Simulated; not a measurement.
Exchange energies: the exact (Fock) value of the Kohn-Sham orbitals and density-functional approximations, in hartree. Species: Hs+ [Rn] 5f14 6d5 7s2; Cm3+ [Rn] 5f7; Ga+ [Ar] 3d10 4s2; Th30+ [Kr] 4d10 4f14. Calculated with a radial shooting solver on a logarithmic mesh with Libxc functionals: non-relativistic Kohn-Sham, exchange-only B88, spin-polarised, spherical densities, point nucleus. Every spin shell is full or empty, so the densities are truly spherical. Functionals are evaluated on that one density, not self-consistently.

functional,Hs+,Cm3+,Ga+,Th30+
exact,-561.065,-461.895,-73.1432,-386.385
LDA,-542.43,-445.67,-69.026,-370.88
B88,-561.29,-462.12,-73.404,-386.01
PBEsol,-552.10,-454.15,-71.398,-378.82
OPTX,-573.58,-471.59,-73.874,-393.63
B86b,-560.87,-461.79,-73.418,-385.71
G96,-563.69,-464.06,-73.571,-387.62
SCAN,-560.86,-461.91,-73.461,-385.97
TASK,-551.96,-454.07,-71.361,-379.53
MVS,-561.15,-462.05,-73.279,-386.16

Timing: 4 timed runs behind this took 0.13 to 0.25 s of wall time each, on one thread (processor not recorded).
